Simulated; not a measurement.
Fractional charge and spin in the 7s shell of nobelium: the spin-up occupation runs from 0 to 1 and the spin-down occupation from 0 to 1; the fullest corner is No, [Rn] 5f14 7s(up 1, down 1). Calculated with a radial shooting solver on a logarithmic mesh with Libxc functionals: scalar-relativistic Kohn-Sham, PBE, spin-polarised, spherical densities, point nucleus. Energy (eV) above the fullest corner. The planes named below are the two flat planes that join the four corners, with an edge along up + down = one added electron.

\begin{tabular}{lrrrrr}
down \ up & 0 & 0.25 & 0.5 & 0.75 & 1 \\ \hline
0 & 19.825 & 15.967 & 12.499 & 9.413 & 6.699 \\
0.25 & 15.967 & 12.552 & 9.511 & 6.840 & 4.528 \\
0.5 & 12.499 & 9.511 & 6.885 & 4.615 & 2.692 \\
0.75 & 9.413 & 6.840 & 4.615 & 2.734 & 1.186 \\
1 & 6.699 & 4.528 & 2.692 & 1.186 & 0.000 \\
\end{tabular}

Corners above the fullest one (they belong to No+ and the next ion): (up 1, down 0) 6.699 eV, (up 0, down 1) 6.699 eV, (up 0, down 0) 19.825 eV. With half an added electron in each spin the energy lies 0.185 eV from the planes (fractional-spin error, the static-correlation error of a stretched bond), and with half an added electron in spin up alone -0.763 eV (fractional-charge error). For a frontier s shell over closed shells the exact functional lies on the planes.

Run times: 15 timed runs behind this took 0.4 to 0.45 s of wall time each (median 0.44 s), on one thread (processor not recorded).
